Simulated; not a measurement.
Consider the cleavage of the B–Zn bond: `C[BH][ZnH]` + `O=CO` → `CBOC=O` + `[ZnH2]`.

Program: an electronic-structure code. Geometries: PBE0-D4/def2-TZVP. ΔE: electronic, gas phase. CBS: MP2 limit from def2 TZ/QZ plus the TZ coupled-cluster correction, frozen cores. This one scheme is used for every species. DFT in def2-TZVPP. B3LYP here is the variant with VWN-RPA as its local correlation; programs differ in this. HSE06 is defined as in plane-wave codes. Scalar relativity is left out up to krypton. Each species was taken in one conformer, which may not be the lowest.

| level | ΔE (kJ/mol) | difference from CCSD(T)/CBS |
| --- | --- | --- |
| revPBE-D4 | -129.3 | 10.6 |
| B97M-V | -149.9 | -10.0 |
| B3LYP-D4 | -143.4 | -3.5 |
| BHLYP-D4 | -150.7 | -10.8 |
| revPBE | -123.3 | 16.6 |
| HSE06 | -133.4 | 6.5 |
| CAM-B3LYP | -148.3 | -8.4 |
| SCS-MP2/def2-TZVPP | -146.0 | -6.1 |
| SCS-MP2/def2-QZVPP | -144.4 | -4.5 |
| CCSD/CBS(def2) | -141.0 | -1.1 |
| CCSD(T)/CBS | -139.9 | 0 |

Largest T1 diagnostic among the species: 0.016.

From BLYP to BHLYP (50 % exact exchange), in def2-TZVPP and without D4, ΔE moves by −14.2 kJ/mol. At CCSD(T), def2-SVP lies −8.7 kJ/mol from the extrapolated value and def2-TZVPP −3.6 kJ/mol.

CCSD(T)/CBS has its own doubt, a few kJ/mol, so smaller differences from it don't rank the levels.

Wall times of runs on species here (3 to 10 atoms): revPBE-D4/def2-TZVPP single point (4 runs), 0.65 to 2.3 s each; CCSD(T)/def2-SVP single point (2 runs), 1.2 to 4.2 s each; MP2/def2-QZVPP single point, 20 s; CCSD(T)/def2-QZVPP single point, 8 min. They ran on 2 threads of various AMD EPYC, Arm Neoverse and Intel Xeon processors (where recorded). Some hosts were shared, and the program was a development build.
